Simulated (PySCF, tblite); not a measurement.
Species: C₂H₁₀O₂SSi₂.
Atom-mapped SMILES: `[CH3:1][S:2][CH2:3][O:4][SiH2:5][O:6][SiH3:7]` (hydrogens: H8, H9, H10 on C1; H11, H12 on C3; H13, H14 on Si5; H15, H16, H17 on Si7)

Cartesian coordinates in Å at the GFN2-xTB level; atoms count from 1:
```xyz
17
C2H10O2SSi2 angstrom
C     -2.8860    0.6245   -0.5086
S     -2.5243   -1.1443   -0.3239
C     -1.3094   -1.0288    1.0262
O     -0.1596   -0.3736    0.6740
Si     0.7644   -0.6482   -0.6377
O      2.0183    0.3317   -0.4210
Si     3.3662    0.9206    0.2570
H     -3.4303    0.9746    0.3643
H     -1.9488    1.1612   -0.6236
H     -3.4947    0.7349   -1.3992
H     -1.7796   -0.4941    1.8566
H     -1.1128   -2.0665    1.3143
H      0.1353   -0.1786   -1.8650
H      1.1969   -2.0413   -0.6752
H      3.3773    2.3276   -0.1345
H      4.4734    0.1612   -0.3222
H      3.3067    0.7511    1.7077
```

Computed with CAM-B3LYP/def2-SVPD in PySCF (dipole) on a GFN2-xTB geometry, gas phase.

Masses are those of the commonest isotopes; rigid-rotor values at the optimised geometry. The values belong to one conformer with, in the numbering `[CH3:1][S:2][CH2:3][O:4][SiH2:5][O:6][SiH3:7]`, C1–S2–C3–O4 -65°, S2–C3–O4–Si5 -50°, C3–O4–Si5–O6 -175°, O4–Si5–O6–Si7 67°.

(1) Give the principal moments of inertia and the rotational constants in GHz.

(2) What kind of rotor is it?

(3) Is it planar, by Δ = Ic − Ia − Ib?

(4) List the rotational levels J(Ka,Kc) to J = 2 (K).

(5) Predict some low-J microwave lines.

(6) Estimate the classical rotational partition function at 10 K, 200 K and 298.15 K.

Results:

(1) Ia = 121.44, Ib = 896.90, Ic = 909.71 u·Å²; 505379 MHz·u·Å²/I gives 4162, 563.5 and 555.5 MHz, that is A = 4.1617, B = 0.5635, C = 0.5555 GHz.

(2) A near-prolate asymmetric top. Ray's parameter κ = (2B − A − C)/(A − C) = -0.996; −1 is the prolate and +1 the oblate limit.

(3) Not planar: Δ = Ic − Ia − Ib = -108.62 u·Å². For a rigid frame Δ = −2 Σ m c², so Σ m c² = 54.31 u·Å² lies off the ab plane: 13.88 from hydrogen and 40.43 from heavier atoms. The atom farthest from that plane is 1.94 Å away.

(4) Above 0(0,0), as E/k:
J = 1: 1(0,1) 0.054, 1(1,1) 0.226, 1(1,0) 0.227
J = 2: 2(0,2) 0.161, 2(1,2) 0.333, 2(1,1) 0.335, 2(2,1) 0.853, 2(2,0) 0.853
The levels of one J sum to (2J + 1)J(J + 1)(A + B + C)/3.

(5) The dipole components are |μa| = 0.06 D, |μb| = 0.31 D, |μc| = 0.79 D. Intensities carry the squares of the components, which stand as 0.01 : 0.16 : 1.00 (a : b : c). Some lines, for components of 0.1 D or more:

```csv
type,branch,"J(Ka,Kc)",MHz,lower level (cm⁻¹)
c,Q,"4(1,4) ← 4(0,4)",3563,0.373
b,Q,"2(1,1) ← 2(0,2)",3614,0.112
b,Q,"5(1,4) ← 5(0,5)",3662,0.560
b,R,"1(1,1) ← 0(0,0)",4717,0.000
c,R,"2(1,1) ← 1(0,1)",5852,0.037
b,R,"2(2,1) ← 1(1,0)",13041,0.158
c,R,"4(2,2) ← 3(1,2)",15259,0.345
c,R,"4(2,3) ← 3(1,3)",15306,0.343
c,R,"5(2,3) ← 4(1,3)",16362,0.495
b,Q,"3(3,0) ← 3(2,1)",18011,0.705
b,R,"3(3,1) ← 2(2,0)",21368,0.593
b,R,"4(3,2) ← 3(2,1)",22487,0.705
b,R,"4(3,1) ← 3(2,2)",22487,0.705
c,R,"5(3,2) ← 4(2,2)",23606,0.854
b,R,"4(4,1) ← 3(3,0)",29691,1.305
c,R,"5(5,0) ← 4(4,0)",38015,2.296
```

(6) Point group C1, symmetry number σ = 1; q = (√π/σ)·√((kT/h)³/(ABC)), k/h = 20836.6 MHz/K: 4670 at 10 K, 418000 at 200 K, 760000 at 298.15 K.

Its GFN2-xTB frequencies are all real (lowest 17 cm⁻¹). No vibrational averaging or centrifugal distortion is included, and the geometry carries the error of its method. A rigid rotor knows nothing of internal rotation, which can split or shift real lines.

On an Intel Xeon at 2.50 GHz with one thread, no GPU, shared host, this took 2.9 min of wall time (with the writing of density and orbital grids) and 1.2 GiB of memory at its peak. This is the CAM-B3LYP/def2-SVPD job that gave the dipole, with the excitations it also computed.
